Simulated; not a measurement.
Reaction (formal exchange of groups at the Si–Si bond): `O[SiH2][SiH2]O[SiH3]` + `C[SiH2]F` → `C[SiH](F)[SiH2]O` + `[SiH3]O[SiH3]`

Gas-phase electronic energies from the program, PBE0-D4/def2-TZVP geometries. CBS: MP2 limit from def2 TZ/QZ plus the TZ coupled-cluster correction, frozen cores. Functionals use def2-TZVPP. B3LYP here is the variant with VWN-RPA as its local correlation; programs differ in this. Each species was taken in one conformer, which may not be the lowest.

(1) Is it downhill or uphill in electronic energy at CCSD(T)/CBS, and by how much? (Best estimate.)

(2) What do these levels give: PBE-D4, B3LYP-D4, r2SCAN0-D4, ωB97M-V, PBE0, r2SCAN0, CAM-B3LYP, MP2/def2-SVP, CCSD(T)/def2-SVP, SCS-MP2/def2-TZVPP, CCSD(T)/def2-TZVPP, MP2/CBS(def2)? (An estimate is asked.)

Largest T1 diagnostic among the species: 0.012.

Results:

(1) The calculation gave: Uphill: ΔE = +0.8 kcal/mol.

(2) The calculation gave: PBE-D4 1.1, B3LYP-D4 0.9, r2SCAN0-D4 0.8, ωB97M-V 0.7, PBE0 0.5, r2SCAN0 0.6, CAM-B3LYP 0.2, MP2/def2-SVP 0.4, CCSD(T)/def2-SVP 0.5, SCS-MP2/def2-TZVPP 0.4, CCSD(T)/def2-TZVPP 0.8, MP2/CBS(def2) 0.7 kcal/mol.

In def2-TZVPP, CCSD(T) changes the Hartree–Fock value by +1.2 kcal/mol (the triples alone add +0.2 kcal/mol) and MP2 changes it by +1.1 kcal/mol. Leaving LDA and LC-ωPBE aside and taking each functional with its dispersion term where it has one, the values, not all of them listed here, spread over 0.9 kcal/mol, from B2PLYP to B97M-V. LDA lies +1.0 kcal/mol from PBE without D4. The D4 term adds +0.8 kcal/mol with B3LYP and +0.5 kcal/mol with PBE0; it sums over pairs of atoms, weighted by their polarisabilities, and B3LYP, whose exchange is more repulsive, gets the larger term.

Wall times of runs on species here (8 to 13 atoms): LC-wPBE/def2-TZVPP single point (2 runs), 1.2 to 3.8 s each on 4 threads; CCSD(T)/def2-SVP single point (4 runs), 0.7 to 15 s each on 2 to 4 threads; wB97M-V/def2-TZVPP single point (4 runs), 4.6 to 28 s each on 2 to 4 threads; CCSD(T)/def2-TZVPP single point (4 runs), 1.9 s to 7.3 min each on 2 to 4 threads, plus one NVIDIA H100 GPU for one of the runs. They ran on various AMD EPYC and Arm Neoverse processors (where recorded). Some hosts and some GPUs were shared with other jobs. The program was a development build.
